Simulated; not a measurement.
The gradient vanishes at this geometry of CH8Si3 (point group Cs).

```xyz
12

Si    -0.5546     0.8201     1.0146
C      1.0506     0.9872     0.4002
Si     1.8500    -0.0427    -0.9218
Si    -2.0599    -0.8020     0.2503
H     -1.0399     1.7424     2.0884
H      1.6603     1.7855     0.8383
H      1.9058    -1.4942    -0.5478
H      1.1058     0.0331    -2.2219
H      3.2508     0.4245    -1.1642
H     -3.3491    -0.6537     0.9930
H     -2.3101    -0.6277    -1.2139
H     -1.5095    -2.1727     0.4848
```
Charge 0, spin multiplicity 1.

Minimum or saddle, according to PBE/def2-TZVP, restricted?

Saddle of order 2, 134i, 67i cm⁻¹. Harmonic wavenumbers (cm⁻¹): 134i, 67i, 67, 162, 232, 372, 404, 490, 498, 575, 641, 650, 659, 784, 835, 898, 901, 905, 908, 921, 944, 1103, 2134, 2140, 2154, 2159, 2162, 2170, 2176, 3076. The lowest imaginary mode moves mainly H9, H7, H8. Stepping along it and relaxing lowers the energy by 0.083 eV: the bonds are kept (that point against this one: another conformation, H–Si–C–Si torsions 0/120/180° against 60/180°), and the point group is then Cs (minimum). Another start of this set ends 0.326 eV lower than the final point (C[SiH2][SiH]=[SiH2]; C1).
